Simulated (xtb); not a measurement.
Here is a job for xtb.
```
$ xtb mol.xyz --gfn 2 --opt vtight --json

# file mol.xyz
3

O      0.30108556     0.47888390     0.02349756
H     -0.64827542     0.74396331     0.01165595
Cl     0.37513705    -1.20993669    -0.00076409
```

Task: What HOMO-LUMO gap does GFN2-xTB (xtb) give?

Result: 4.45 eV

Task: Give the dipole moment at the level GFN2-xTB.

Result: 1.57 D

Task: Predict the total energy at the end of the optimisation from GFN2-xTB.

Result: -9.0636 Eh
